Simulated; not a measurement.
Results of a calculation; reference values are marked as such.
All-electron atom: U64+ in [Ar] 3d10.

Code: a radial shooting solver on a logarithmic mesh with Libxc functionals. Model: scalar-relativistic Kohn-Sham, exchange-only LDA, spin-polarised, spherical densities, point nucleus.

Energy parts (Ry):
| part | energy |
|---|---|
| total | -48635.2481 |
| kinetic | 58349.5303 |
| electron-nucleus | -113641.0577 |
| Hartree | 7249.5968 |
| exchange | -593.3175 |

Orbitals (lengths in bohr, moments of r in powers of bohr):
\begin{tabular}{lrrrrr}
orbital & occ. & eigenvalue (Ry) & <r^2> & <r> & <r^4> \\ \hline
1s & 2 & -8829.635 & 0.0002614 & 0.01364 & 1.953e-07 \\
2s & 2 & -1889.659 & 0.003889 & 0.05716 & 0.00002647 \\
2p & 6 & -1620.003 & 0.003472 & 0.05323 & 0.00002401 \\
3s & 2 & -681.0854 & 0.02401 & 0.1449 & 0.0008587 \\
3p & 6 & -605.2276 & 0.02537 & 0.1480 & 0.0009894 \\
3d & 10 & -543.1280 & 0.02073 & 0.1337 & 0.0007266 \\
\end{tabular}

The highest occupied level is 3d at -7389.6 eV. Summed over all electrons, <r^2> = 0.4367 bohr^2, which gives a Langevin (diamagnetic) susceptibility term of -0.346 x 10^-6 cm^3/mol. The density falls to 0.001 e/bohr^3 at r = 0.51 bohr. For comparison, the ionisation energy in NIST's Atomic Spectra Database is 7393 eV (theoretical). In exact Kohn-Sham theory the highest level is minus the ionisation energy; the functional's error, spin-orbit coupling or QED terms that a run lacks, the filling of open shells and the uncertainty of a tabulated value can all part the two.

Beside tabulated values, note that scalar-relativistic runs lack spin-orbit coupling.

Cost: the run behind this took 0.24 s (wall time) on one thread (processor not recorded).
